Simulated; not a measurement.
All-electron atom: Ca3+ in [He] 2s2 2p5.75 3s2 3p5 4s0.25 (fractional occupations, a model configuration).

Method: scalar-relativistic Kohn-Sham, PBEsol, spin-polarised, spherical densities, finite nucleus; open shells are filled with parallel spins first; Fermi nuclear charge, rms radius 3.4776 fm; computed with a radial shooting solver on a logarithmic mesh with Libxc functionals.

Energy parts (hartree):
total: -673.71946
kinetic: 678.30229
electron-nucleus: -1576.68874
Hartree: 258.42664
exchange-correlation: -33.75965

Orbitals (lengths in bohr, moments of r in powers of bohr):
\begin{tabular}{lrrr}
orbital & occ. & eigenvalue (hartree) & <r^4> \\ \hline
1s up & 1 & -146.8588 & 0.0001630 \\
1s down & 1 & -146.8210 & 0.0001629 \\
2s up & 1 & -16.89693 & 0.04294 \\
2s down & 1 & -16.84443 & 0.04296 \\
2p up & 3 & -14.02268 & 0.03553 \\
2p down & 2.75 & -13.95949 & 0.03562 \\
3s up & 1 & -3.04946 & 3.118 \\
3s down & 1 & -2.99053 & 3.164 \\
3p up & 3 & -2.32136 & 4.378 \\
3p down & 2 & -2.26416 & 4.479 \\
3d up & 0 & -1.24228 & 10.65 \\
3d down & 0 & -1.19263 & 11.13 \\
4s up & 0.25 & -0.92107 & 114.7 \\
4s down & 0 & -0.88684 & 112.5 \\
4p up & 0 & -0.74320 & 187.5 \\
\end{tabular}

The highest occupied level is 4s up at -25.064 eV. The configuration is held as typed, so some empty levels lie below it. Spin moment in Bohr magnetons: 1.5.

The run behind this needed 0.12 s of wall time on one thread (processor not recorded).
